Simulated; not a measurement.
Sg, configuration [Rn] 5f14 6d4 7s2.

All-electron calculation, Dirac Kohn-Sham, LDA (Slater exchange, Perdew-Wang correlation), spin-unpolarised, spherical densities, finite nucleus; open shells fill j = l - 1/2 first; Fermi nuclear charge, rms radius 5.97 fm (estimated from 0.836 A^(1/3) + 0.57 fm). Program: a radial shooting solver on a logarithmic mesh with Libxc functionals.

Energy parts (eV):
part                       energy
total                 -1108215.82
kinetic                1494067.67
electron-nucleus      -2988742.04
Hartree                 403035.93
exchange-correlation    -16577.39

Orbitals (lengths in bohr, moments of r in powers of bohr; r(max) is where P^2 peaks):
| orbital | occ. | eigenvalue (eV) | <r> | r(max) | <r^2> | <1/r> |
|---|---|---|---|---|---|---|
| 1s1/2 | 2 | -164998.2 | 0.01089 | 0.006087 | 0.0001707 | 162.4 |
| 2s1/2 | 2 | -32648.80 | 0.04473 | 0.03847 | 0.002449 | 42.67 |
| 2p1/2 | 2 | -31727.45 | 0.03524 | 0.02597 | 0.001614 | 42.96 |
| 2p3/2 | 4 | -23765.27 | 0.04758 | 0.03694 | 0.002764 | 26.91 |
| 3s1/2 | 2 | -8601.174 | 0.1177 | 0.1099 | 0.01603 | 15.17 |
| 3p1/2 | 2 | -8158.657 | 0.1093 | 0.1005 | 0.01411 | 15.16 |
| 3p3/2 | 4 | -6258.206 | 0.1313 | 0.1219 | 0.02009 | 10.88 |
| 3d3/2 | 4 | -5560.778 | 0.1122 | 0.09253 | 0.01479 | 10.78 |
| 3d5/2 | 6 | -5214.016 | 0.1184 | 0.09793 | 0.01634 | 10.07 |
| 4s1/2 | 2 | -2369.939 | 0.2530 | 0.2433 | 0.07247 | 6.493 |
| 4p1/2 | 2 | -2158.070 | 0.2489 | 0.2377 | 0.07078 | 6.404 |
| 4p3/2 | 4 | -1628.670 | 0.2900 | 0.2776 | 0.09558 | 4.939 |
| 4d3/2 | 4 | -1295.655 | 0.2822 | 0.2637 | 0.09172 | 4.773 |
| 4d5/2 | 6 | -1205.393 | 0.2935 | 0.2743 | 0.09900 | 4.519 |
| 4f5/2 | 6 | -766.5344 | 0.2738 | 0.2260 | 0.08681 | 4.297 |
| 4f7/2 | 8 | -740.6253 | 0.2792 | 0.2306 | 0.09007 | 4.203 |
| 5s1/2 | 2 | -573.8422 | 0.5063 | 0.4887 | 0.2871 | 2.984 |
| 5p1/2 | 2 | -482.3503 | 0.5175 | 0.4954 | 0.3013 | 2.878 |
| 5p3/2 | 4 | -337.1565 | 0.6018 | 0.5726 | 0.4068 | 2.307 |
| 5d3/2 | 4 | -203.4350 | 0.6468 | 0.5983 | 0.4750 | 2.094 |
| 5d5/2 | 6 | -182.3497 | 0.6741 | 0.6215 | 0.5159 | 1.988 |
| 5f5/2 | 6 | -30.2655 | 0.8545 | 0.6980 | 0.8676 | 1.540 |
| 5f7/2 | 8 | -26.5613 | 0.8792 | 0.7128 | 0.9211 | 1.496 |
| 6s1/2 | 2 | -89.0163 | 1.085 | 1.001 | 1.314 | 1.266 |
| 6p1/2 | 2 | -59.3769 | 1.184 | 1.067 | 1.575 | 1.146 |
| 6p3/2 | 4 | -34.3431 | 1.451 | 1.279 | 2.374 | 0.8962 |
| 6d3/2 | 4 | -4.2226 | 2.276 | 1.690 | 6.243 | 0.5760 |
| 6d5/2 | 0 | -2.8974 | 2.532 | 1.820 | 7.828 | 0.5197 |
| 7s1/2 | 2 | -6.7214 | 3.030 | 2.552 | 10.43 | 0.4182 |
| 7p1/2 | 0 | -2.2277 | 4.073 | 3.243 | 19.29 | 0.3097 |
| 7p3/2 | 0 | -0.9203 | 5.454 | 4.280 | 34.98 | 0.2298 |

The highest occupied level is 6d3/2 at -4.223 eV. For comparison, the ionisation energy in NIST's Atomic Spectra Database is 7.8 eV (semi-empirical). In exact Kohn-Sham theory the highest level is minus the ionisation energy, but local and semilocal functionals leave it too shallow, through self-interaction and a potential that decays too fast; potentials with the right tail come closer. The electron density at the nucleus is 2.043e+07 e/bohr^3.

Beside tabulated values, note that spin-unpolarised runs miss the spin-polarisation part of the exchange energy of open shells.

The calculation behind this took 4.2 s of wall time on one thread (processor not recorded).
